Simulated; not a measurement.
C2H6InN⁺, that is In(CNMe)H3 with one electron fewer. Charge 1, multiplicity 2. Geometry r2SCAN-D4/def2-SVP, that of the neutral singlet; atoms count from 1.

Cartesian coordinates in Å:
```
In -1.781 1.867 -0.546
C -0.159 0.169 -0.051
N 0.628 -0.658 0.193
C 1.581 -1.658 0.485
H 2.377 -1.642 -0.272
H 1.095 -2.644 0.481
H 2.019 -1.473 1.476
H -2.821 1.558 0.811
H -2.246 1.260 -2.107
H -0.693 3.221 -0.470
```

In the def2 sets In takes a core potential; there is no spin–orbit coupling.

(1) Estimate the Mulliken populations from the PBE0/def2-TZVP orbitals of the program.

(2) Where does the spin sit?

(3) And the Mayer bond orders between heavy atoms (over 0.3)?

Results:

(1) 
```
atom  charge (e)  spin (α − β)
 In1        0.44          0.17
  C2       -0.16         -0.03
  N3        0.11          0.02
  C4       -0.27          0.00
  H5        0.20          0.00
  H6        0.20          0.00
  H7        0.20          0.00
  H8        0.19          0.56
  H9        0.05          0.14
 H10        0.05          0.14
```
Mulliken values depend strongly on the basis.

(2) Summed by element: In 0.17, C -0.03, N 0.02, H 0.84, of 1 unpaired in all. Largest on single atoms: H8 0.56, In1 0.17, H9 0.14.

(3) In1–C2 0.52 (2.40 Å); C2–N3 2.64 (1.17 Å); N3–C4 0.90 (1.41 Å).
